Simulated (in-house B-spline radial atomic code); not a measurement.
Successive ionisation energies of uranium; each step leads to the configuration of the next row (after the last: [Kr] 4d10 4f14 5s2 5p1). Dirac energy differences include first-order Breit, QED and recoil terms. NIST's values go from ground level to ground level; the uncertainty of those that are theory runs from under 0.1 % in few-electron ions to several per cent in heavy many-electron ones. Computed with a radial B-spline atomic code at the basis-set limit: Dirac-Hartree-Fock, average of the configuration, finite nuclei.

```json
{"ion": "U18+", "configuration": "[Xe] 4f14 5d6", "ionisation energy (eV)": "434.4", "tabulated value (eV)": "431", "computed minus tabulated (eV)": "3.4", "highest orbital": "5d5/2", "largest mean radius (bohr)": "0.81376"}
{"ion": "U19+", "configuration": "[Xe] 4f14 5d5", "ionisation energy (eV)": "?", "tabulated value (eV)": "?", "computed minus tabulated (eV)": "?", "highest orbital": "?", "largest mean radius (bohr)": "?"}
{"ion": "U20+", "configuration": "[Xe] 4f14 5d4", "ionisation energy (eV)": "490.8", "tabulated value (eV)": "497", "computed minus tabulated (eV)": "-6.2", "highest orbital": "5d5/2", "largest mean radius (bohr)": "0.79677"}
{"ion": "U21+", "configuration": "[Xe] 4f14 5d3", "ionisation energy (eV)": "519.7", "tabulated value (eV)": "525", "computed minus tabulated (eV)": "-5.3", "highest orbital": "5d5/2", "largest mean radius (bohr)": "0.78868"}
{"ion": "U22+", "configuration": "[Xe] 4f14 5d2", "ionisation energy (eV)": "549.0", "tabulated value (eV)": "557", "computed minus tabulated (eV)": "-8.0", "highest orbital": "5d5/2", "largest mean radius (bohr)": "0.78083"}
{"ion": "U23+", "configuration": "[Xe] 4f14 5d1", "ionisation energy (eV)": "578.7", "tabulated value (eV)": "585", "computed minus tabulated (eV)": "-6.3", "highest orbital": "5d5/2", "largest mean radius (bohr)": "0.77322"}
{"ion": "U24+", "configuration": "[Xe] 4f14", "ionisation energy (eV)": "?", "tabulated value (eV)": "?", "computed minus tabulated (eV)": "?", "highest orbital": "?", "largest mean radius (bohr)": "?"}
{"ion": "U25+", "configuration": "[Kr] 4d10 4f14 5s2 5p5", "ionisation energy (eV)": "772.0", "tabulated value (eV)": "770", "computed minus tabulated (eV)": "2.0", "highest orbital": "5p3/2", "largest mean radius (bohr)": "0.7037"}
{"ion": "U26+", "configuration": "[Kr] 4d10 4f14 5s2 5p4", "ionisation energy (eV)": "?", "tabulated value (eV)": "?", "computed minus tabulated (eV)": "?", "highest orbital": "?", "largest mean radius (bohr)": "?"}
{"ion": "U27+", "configuration": "[Kr] 4d10 4f14 5s2 5p3", "ionisation energy (eV)": "838.4", "tabulated value (eV)": "840", "computed minus tabulated (eV)": "-1.6", "highest orbital": "5p3/2", "largest mean radius (bohr)": "0.69358"}
{"ion": "U28+", "configuration": "[Kr] 4d10 4f14 5s2 5p2", "ionisation energy (eV)": "872.1", "tabulated value (eV)": "930", "computed minus tabulated (eV)": "-57.9", "highest orbital": "5p3/2", "largest mean radius (bohr)": "0.68869"}
```

Task: Fill in the row of U19+.

Result: ionisation energy (eV): 462.4; tabulated value (eV): 458; computed minus tabulated (eV): 4.4; highest orbital: 5d5/2; largest mean radius (bohr): 0.80512.

Task: Fill in the row of U24+.

Result: ionisation energy (eV): 739.3; tabulated value (eV): 730; computed minus tabulated (eV): 9.3; highest orbital: 5p3/2; largest mean radius (bohr): 0.70941.

Task: Fill in the row of U26+.

Result: ionisation energy (eV): 805.0; tabulated value (eV): 800; computed minus tabulated (eV): 5.0; highest orbital: 5p3/2; largest mean radius (bohr): 0.69858.

Where a p, d or f electron is removed, the computed value is a mean over both j, so part of the spin-orbit splitting enters the gap to the tabulated one, beside averaging over terms, missing correlation and the tabulated value's own uncertainty.

Run times: 12 timed runs behind this took 0.68 to 1.9 s of wall time each (median 1.1 s), on one thread (processor not recorded).
